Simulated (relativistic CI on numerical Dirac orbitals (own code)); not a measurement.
# Magnetism of Lr⁴⁺, 5f13, in a crystal field

Calculated by Dirac-Coulomb-Breit CI, separate exchange-only KLI orbitals for each configuration, model QED, one configuration in a parametric crystal field, unscaled Slater integrals (own radial code).

Field parameters in Wybourne normalisation; cubic f-shell fields have B⁴₄ = √(5/14) B⁴₀ and B⁶₄ = −√(7/2) B⁶₀. The field is a parameter set, without covalency.

S is read from ⟨S²⟩ = S(S + 1).

Powder χT (cm³ K mol⁻¹) by Van Vleck's formula, with temperature-independent terms:

| Field | 2 K | 5 K | 10 K | 20 K | 50 K | 100 K | 200 K | 300 K |
| --- | --- | --- | --- | --- | --- | --- | --- | --- |
| C2v, B20 = -2010, B22 = 1290, B40 = 3080, B42 = -380, B44 = -2260, B60 = -1090, B62 = -580, B64 = 1230, B66 = -630 cm⁻¹ | 1.53 | 1.53 | 1.54 | 1.55 | 1.58 | 1.64 | 1.75 | 1.87 |
| D3h, B20 = -600, B40 = 170, B60 = -1230, B66 = 2460 cm⁻¹ | 1.04 | 1.05 | 1.06 | 1.1 | 1.19 | 1.36 | 1.68 | 1.97 |
| Oh, B40 = -9850, B60 = -3000 cm⁻¹ | 1.11 | 1.11 | 1.12 | 1.13 | 1.18 | 1.25 | 1.4 | 1.55 |
| Oh, B40 = -7250, B60 = 640 cm⁻¹ | 1.15 | 1.15 | 1.15 | 1.16 | 1.19 | 1.24 | 1.33 | 1.43 |
| Oh, B40 = 5950, B60 = 1620 cm⁻¹ | 0.671 | 0.676 | 0.685 | 0.702 | 0.755 | 0.843 | 1.02 | 1.19 |
| Oh, B40 = 9530, B60 = 370 cm⁻¹ | 0.671 | 0.676 | 0.685 | 0.702 | 0.753 | 0.839 | 1.01 | 1.18 |

**Question.** For Oh, B40 = 5950, B60 = 1620 cm⁻¹: what effective moment follows at 300 K?

**Answer.** μ_eff = √(8χT) = 3.09 μB. The LS value g√(J(J + 1)) of the free ion's ²F°7/2 level is 4.54 μB.
